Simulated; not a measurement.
Pa III, configuration [Rn] 5f2 6d1. All-electron calculation, scalar-relativistic Kohn-Sham, BP86, spin-polarised, spherical densities, finite nucleus; open shells are filled with parallel spins first (spin-orbit coupling, left out, can overturn this in heavy ions); Fermi nuclear charge, rms radius 5.6995 fm. Program: a radial shooting solver on a logarithmic mesh with Libxc functionals.

Unscreened Slater integrals over Kohn-Sham orbitals (eV). They are taken over the spin-up orbitals. Empty in this configuration: 7s.

\begin{tabular}{lr}
integral & value \\ \hline
F0(6d,6d) & 8.8952 \\
F2(6d,6d) & 4.7780 \\
F4(6d,6d) & 3.2010 \\
F0(6d,5f) & 10.652 \\
F2(6d,5f) & 3.9452 \\
F4(6d,5f) & 2.2238 \\
G1(6d,5f) & 2.8060 \\
G3(6d,5f) & 2.0100 \\
G5(6d,5f) & 1.4892 \\
F0(6d,6p) & 10.327 \\
F2(6d,6p) & 4.8966 \\
G1(6d,6p) & 5.2399 \\
G3(6d,6p) & 3.3012 \\
F0(6d,6s) & 10.764 \\
G2(6d,6s) & 2.5292 \\
F0(6d,7s) & 7.6488 \\
G2(6d,7s) & 2.8832 \\
F0(5f,5f) & 16.218 \\
F2(5f,5f) & 7.8856 \\
F4(5f,5f) & 5.0694 \\
F6(5f,5f) & 3.6910 \\
F0(5f,6p) & 14.254 \\
F2(5f,6p) & 6.7100 \\
G2(5f,6p) & 5.0409 \\
G4(5f,6p) & 3.6195 \\
F0(5f,6s) & 16.105 \\
G3(5f,6s) & 5.4915 \\
F0(5f,7s) & 8.5736 \\
G3(5f,7s) & 0.79415 \\
F0(6p,6p) & 13.242 \\
F2(6p,6p) & 7.2513 \\
F0(6p,6s) & 14.438 \\
G1(6p,6s) & 9.0285 \\
F0(6p,7s) & 8.3652 \\
G1(6p,7s) & 0.94635 \\
F0(6s,6s) & 16.206 \\
F0(6s,7s) & 8.5988 \\
G0(6s,7s) & 0.41906 \\
F0(7s,7s) & 6.9583 \\
\end{tabular}

Derived for the open shells (J is the average intra-shell exchange parameter used in DFT+U). 5f: F4/F2 = 0.643, F6/F2 = 0.468, J = (286 F2 + 195 F4 + 250 F6)/6435 = 0.6475 eV. 6d: Racah B = F2/49 - 5 F4/441 = 0.06122 eV, C = 35 F4/441 = 0.2540 eV, C/B = 4.15, F4/F2 = 0.670, J = (F2 + F4)/14 = 0.5699 eV.

Run time: the calculation behind this took 0.54 s of wall time on one thread (processor not recorded).
